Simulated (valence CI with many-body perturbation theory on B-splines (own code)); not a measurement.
Results of a calculation; reference values are marked as such.
## Rf83+: input, log and results

The program does CI of the valence electrons with many-body perturbation theory for a frozen closed Dirac-Fock core.

Command, and the settings that its task file holds:

```sh
python run_cv.py task.json out
```

```
atom Rf  Z=104  mass_number=267  rms_radius_fm=5.9532
core [Ar]
valence 4d3
avg = 1
basis = S
breit = 1
cap = 10000
capref = 1200
cscale = 1
de = 0.0
dress = 0
eps = 2e-08
extrap = 1
h = 0.27
hh = 1
l2 = 3
lcore = 6
maxit = 60
n2 = 5
natural = 1
nlev = 20
nno = [3, 3, 3, 3, 1]
nroot = 26
nsp = [3, 3, 2, 2, 0]
pt2 = 1
qed = 1
rpa = 1
s1 = 1
s2 = 1
s3 = 1
screen = 1
tol = 2e-05
whole = 1
```

Question: What became of the run, and why?

Answer: It gave no result: the start configuration must fill the lowest shells above the core. The program said: "4d is not the lowest shell of its kind above the core".

Timing: the run behind this lasted 0.2 s of wall time on one thread of Arm Neoverse V1. The host was shared, so the time is rough.
